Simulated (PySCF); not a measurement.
Bonds: Sn1-C2, Sn1-C12, Sn1-C16, Sn1-C20, C2-C3, C2-C4. C2 carries H5; C3 carries H6, H7, H8; C4 carries H9, H10, H11; C12 carries H13, H14, H15; C16 carries H17, H18, H19; C20 carries H21, H22, H23.

[PySCF 2.14.0 with density-fitted response routines: σ from GIAO-PBE0/pcSseg-1 (def2-TZVP on Sn); geometry: PBE0-D3(BJ)/def2-SVP; rapidly exchanging positions averaged; no solvent model; scalar relativity only through the core potential; one conformer]

Scale: 13C, 1H vs TMS (reference shieldings calculated alike).

| atoms | nucleus | count | δ (ppm) |
| --- | --- | --- | --- |
| H13/H14/H15/H17/H18/H19/H21/H22/H23 | 1H | 9 | ? |
| C3/C4 | 13C | 2 | 21.5 |
| H6/H7/H8/H9/H10/H11 | 1H | 6 | 1.19 |
| C12/C16/C20 | 13C | 3 | -10.9 |
| C2 | 13C | 1 | ? |
| H5 | 1H | 1 | 0.91 |

Q: Fill in the missing shifts.

A: 
- C2: 19.0 ppm, carbon bonded to 2 C, Sn, H
- H13/H14/H15/H17/H18/H19/H21/H22/H23: -0.04 ppm, hydrogen on a carbon bonded to Sn

Sn is described by an effective core potential, so it has no shielding of its own here; spin–orbit effects on the atoms bonded to it, which can be large, are absent, and the values of these neighbours are rough. Shifts are as computed, not scaled to solution data. Of 1211 compounds with measured shifts, 218 miss one by over three times the rms of a fit or turn the order of signals round; such compounds aren't used in these exercises.

The PBE0/pcSseg-1 Sn:def2-TZVP NMR shielding run behind this (23 atoms in its input) needed 2.3 min of wall time on one thread of AMD EPYC, with a peak memory of 1.4 GiB. The host was shared, so the time is rough.
